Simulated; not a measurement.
`[OH][GeH2][SiH](O)O` + `C#CO` → `O[SiH](O)O` + `C#[C][GeH2][OH]`  (formal exchange of groups at the Si–Ge bond)

Isolated molecules relaxed with PBE0-D4/def2-TZVP; ΔE leaves out vibrations. CBS: MP2 limit from def2 TZ/QZ plus the TZ coupled-cluster correction, frozen cores. This one scheme is used for every species. DFT in def2-TZVPP. For Ge outer-core shells are correlated without core-valence functions, which leaves a few kJ/mol of doubt a bond. Scalar relativity is left out up to krypton. Each species was taken in one conformer, which may not be the lowest.

CCSD(T)/CBS gives -56.1 kcal/mol.

Question: Another level gave -44.6 kcal/mol. Which?
A. PBE0-D4/def2-TZVPP
B. PBE/def2-TZVPP
C. ωB97X-V/def2-TZVPP
D. CCSD(T)/def2-TZVPP

Answer: B. PBE -44.6, ωB97X-V -51.3, PBE0-D4 -47.5, CCSD(T)/def2-TZVPP -56.6 kcal/mol.

Largest T1 diagnostic among the species: 0.013.

From PBE to PBE0 (25 % exact exchange), in def2-TZVPP and without D4, ΔE moves by −3.4 kcal/mol. In def2-TZVPP, CCSD(T) changes the Hartree–Fock value by +3.6 kcal/mol (the triples alone add +0.7 kcal/mol) and MP2 changes it by +1.2 kcal/mol.

CCSD(T)/CBS has its own doubt, a few kJ/mol and more with outer-core shells, so smaller differences from it don't rank the levels.

Wall times of runs on species here (5 to 11 atoms): PBE0-D4/def2-TZVPP single point (4 runs), 0.45 to 6.5 s each; PBE0-D4/def2-TZVP vibrational analysis (3 runs), 10 s to 2.4 min each. They ran on 2 to 4 threads of various AMD EPYC and Arm Neoverse processors (where recorded). Some hosts were shared, and the program was a development build.
